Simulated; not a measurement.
A set of 12 reactions (ligand exchange), with CCSD(T)/CBS values in kJ/mol:

```json
{"reaction": "`CS[SiH](O)F` + HCl → `CS[SiH](F)Cl` + H₂O", "ΔE": "6.4"}
{"reaction": "`FB1CC1[SiH3]` + `NC(N)O` → `NC(O)N[SiH3]` + `FB1CC1`", "ΔE": "-29.3"}
{"reaction": "`CBS[SiH3]` + `C[SiH2]N` → `CBN[SiH2]C` + `[SiH3]S`", "ΔE": "-44.2"}
{"reaction": "`O[SiH2]S[SiH3]` + `[SiH3][SiH2]S` → `O[SiH2]S[SiH2][SiH3]` + `[SiH3]S`", "ΔE": "0.7"}
{"reaction": "`C=C[SiH2]O[SiH2]F` + H₂S → `C=C[SiH2]S` + `O[SiH2]F`", "ΔE": "49.0"}
{"reaction": "`B[N]([GeH3])C=C` + `CCN` → `CC[NH][GeH3]` + `BNC=C`", "ΔE": "0.7"}
{"reaction": "`[SH][Sn][SH]` + H–F → `[F][Sn][SH]` + H₂S", "ΔE": "2.2"}
{"reaction": "`[OH][Mg][F]` + CH₃OH → `C[O][Mg][F]` + H₂O", "ΔE": "-1.1"}
{"reaction": "`C=[CH][AlH][F]` + `C[SeH]` → `C[Se][AlH][F]` + `C=C`", "ΔE": "-108.2"}
{"reaction": "`N[SiH](O)S[SiH3]` + `[AlH2][O]CS` → `[AlH2][O]CS[SiH3]` + `N[SiH](O)S`", "ΔE": "6.8"}
{"reaction": "`C[Se][Ga]([F])[F]` + `O[SiH3]` → `[F][Ga]([F])[O][SiH3]` + `C[SeH]`", "ΔE": "44.8"}
{"reaction": "`C[CH2][AlH][AlH2]` + NH₃ → `[NH2][AlH][AlH2]` + `CC`", "ΔE": "-114.8"}
```

Gas-phase electronic energies from the program, PBE0-D4/def2-TZVP geometries. CCSD(T)/CBS adds triple-zeta CCSD(T) − MP2 to the extrapolated MP2 energy (def2 sets, frozen cores). This one scheme is used for every species. DFT in def2-TZVPP. B3LYP here is the variant with VWN-RPA as its local correlation; programs differ in this. def2 core potentials past Kr. For Ga, Ge, Mg, Se, Sn outer-core shells are correlated without core-valence functions, which leaves a few kJ/mol of doubt a bond. Scalar relativity is left out up to krypton. One conformer a species, not always the lowest. Close contacts that the SMILES don't draw, and that count in the energies: S···Al 2.54 Å in `[AlH2][O]CS`; S···Al 2.50 Å in `[AlH2][O]CS[SiH3]`.

(1) Give the mean, mean absolute and largest difference (level minus CCSD(T)/CBS, kJ/mol) for: r2SCAN-D4, B3LYP-D4, ωB97X-V, ωB97M-V, B2PLYP, PBE, B3LYP, MP2/def2-TZVPP, SCS-MP2/def2-TZVPP, CCSD/def2-TZVPP, CCSD(T)/def2-TZVPP, HF/def2-QZVPP, SCS-MP2/def2-QZVPP, HF/CBS(def2). (Best estimate.)

The largest T1 diagnostic in the set is 0.016, for `[F][Sn][SH]` (customary mark 0.02).

CCSD(T)/CBS is a level of theory with its own doubt, and the functionals carry their triple-zeta basis error, so these figures describe this set and don't rank the functionals.

Results:

(1) Computed: 
```csv
level,mean,mean absolute,largest
r2SCAN-D4,-0.5,2.6,-7.7
B3LYP-D4,-0.6,3.1,-7.7
ωB97X-V,-1.2,3.7,-15.9
ωB97M-V,-0.5,2.9,-10.5
B2PLYP,-1.0,4.1,-10.2
PBE,-0.3,5.8,-17.8
B3LYP,-1.3,5.1,-16.2
MP2/def2-TZVPP,0.3,2.4,-7.5
SCS-MP2/def2-TZVPP,-0.6,3.7,-13.1
CCSD/def2-TZVPP,-0.2,4.0,-11.7
CCSD(T)/def2-TZVPP,0.1,2.5,-9.6
HF/def2-QZVPP,-2.3,10.4,20.2
SCS-MP2/def2-QZVPP,-0.9,2.7,-9.4
HF/CBS(def2),-2.3,10.5,20.5
```

Wall times of runs on species here (2 to 15 atoms): PBE0-D4/def2-TZVPP single point (44 runs), 0.15 to 9 s each on 2 to 4 threads, plus one NVIDIA H100 GPU for 2 of the runs; B97M-V/def2-TZVPP single point (37 runs), 0.45 to 17 s each on 2 to 4 threads, plus one NVIDIA H100 GPU for one of the runs; MP2/def2-QZVPP single point (32 runs), 4.3 to 39 s each on 2 to 4 threads, plus one NVIDIA H100 GPU for 2 of the runs; PBE0-D4/def2-TZVP vibrational analysis (37 runs), 0.8 s to 4.2 min each on 2 to 4 threads, plus one NVIDIA H100 GPU for 2 of the runs. They ran on various AMD EPYC and Arm Neoverse processors (where recorded). Some hosts and some GPUs were shared, and the program was a development build.
